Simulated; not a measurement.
Geometry optimisation, DFT r2SCAN, scalar-relativistic, plane waves, PAW.

The input (input.yaml):

```yaml
accuracy: low
crystal:
  lattice:
    - [7.15309, 0.0, 0.0]
    - [0.0, 7.15309, 0.0]
    - [0.0, 0.0, 7.15309]
  atoms:
    - { symbol: O, position: [0.2325346, 0.5959085, 0.3095182] }
    - { symbol: C, position: [0.2894918, 0.6059659, 0.1490518] }
    - { symbol: H, position: [0.3111249, 0.7411646, 0.0778921] }
    - { symbol: H, position: [0.3227144, 0.4804534, 0.0656655] }
    - { symbol: O, position: [1.0272814, -0.0061014, 0.6223289] }
    - { symbol: C, position: [0.9087665, 0.1046482, 0.6750876] }
    - { symbol: H, position: [0.9447081, 0.2312031, 0.7557254] }
    - { symbol: H, position: [0.7586827, 0.0847568, 0.645262] }
    - { symbol: O, position: [0.2548929, 0.2545642, 0.7625416] }
    - { symbol: C, position: [0.2485006, 0.3062864, 0.6001264] }
    - { symbol: H, position: [0.1857874, 0.4412349, 0.5593055] }
    - { symbol: H, position: [0.3050574, 0.2211518, 0.4845244] }
    - { symbol: O, position: [0.9075371, 0.6856445, 0.359115] }
    - { symbol: C, position: [0.8241705, 0.6259668, 0.2227944] }
    - { symbol: H, position: [0.7910214, 0.7150946, 0.1012717] }
    - { symbol: H, position: [0.7770288, 0.4793631, 0.213026] }
    - { symbol: O, position: [0.7273483, -0.0171161, 0.3869006] }
    - { symbol: C, position: [0.6764709, 0.024423, 0.2294817] }
    - { symbol: H, position: [0.5881537, 0.1478434, 0.201591] }
    - { symbol: H, position: [0.7157877, -0.0589908, 0.1057614] }
    - { symbol: O, position: [0.6514076, 0.3750406, 0.5953027] }
    - { symbol: C, position: [0.5758979, 0.50666, 0.5173966] }
    - { symbol: H, position: [0.5863109, 0.6509153, 0.5711774] }
    - { symbol: H, position: [0.4927611, 0.489168, 0.3885839] }
basis:
  ecutwfc: 500.0
kpoints:
  mp_grid: { grid: [1, 1, 1] }
hamiltonian:
  xc: r2scan
scf:
  occupations: { method: fermi_dirac, width: 0.05 }
  lower_state_search: "off"
relax:
  f_tol: 0.3
  max_steps: 15
  adjacent_minimum: "off"
```

Command:

```bash
$ dft run input.yaml --threads 1 --pin off --max-ram 3072MiB --backend cpu --events-out ev --progress --plain --runs-dir out
```

**Question.** Where does it end, and by what steps?

**Answer.** The run ended unconverged. The force dipped under the threshold on the way, but the program's further checks kept it going. Limits of this set-up: coarse k mesh, low accuracy level. After 14 steps the energy has fallen by 2.165 eV; O21 moved furthest, 1.62 Å.

| step | energy less start (eV) | largest force component (eV/Å) | accepted |
| --- | --- | --- | --- |
| 0 | 0.0000 | 2.267 | yes |
| 1 | -0.4221 | 2.274 | yes |
| 2 | -0.7351 | 1.590 | yes |
| 3 | -1.1713 | 1.652 | yes |
| 4 | -1.4187 | 1.612 | yes |
| 5 | -1.6008 | 1.307 | yes |
| 6 | -1.7265 | 0.884 | yes |
| 7 | -1.8782 | 0.322 | yes |
| 8 | -1.9672 | 0.257 | yes |
| 9 | -2.0231 | 0.553 | yes |
| 10 | -2.0988 | 0.423 | yes |
| 11 | -1.9202 | 2.139 | no |
| 12 | -2.1371 | 0.359 | yes |
| 13 | -2.1649 | 0.454 | yes |
| 14 | -2.1333 | 1.030 | no |

```xyz
24
Lattice="7.1531 0.0000 0.0000 0.0000 7.1531 0.0000 0.0000 0.0000 7.1531" Properties=species:S:1:pos:R:3
O 2.434 3.627 1.853
C 2.337 4.224 0.804
H 1.901 5.248 0.757
H 2.676 3.774 -0.152
O 6.839 0.477 4.502
C 6.060 0.907 5.315
H 6.402 1.429 6.238
H 4.966 0.793 5.174
O 2.541 1.692 5.750
C 1.989 1.790 4.670
H 1.280 2.619 4.453
H 2.196 1.087 3.844
O 6.025 4.845 1.640
C 5.799 4.013 0.797
H 5.951 4.196 -0.284
H 5.383 3.017 1.067
O 3.805 -0.113 2.595
C 3.970 0.422 1.529
H 3.584 1.437 1.313
H 4.511 -0.092 0.707
O 5.825 3.667 4.791
C 5.059 4.189 4.009
H 4.945 5.282 3.947
H 4.402 3.595 3.348
```

The run took 2.6 min on 1 thread of Intel(R) Xeon(R) 6975P-C (Granite Rapids) (shared host), peak memory 0.8 GiB.
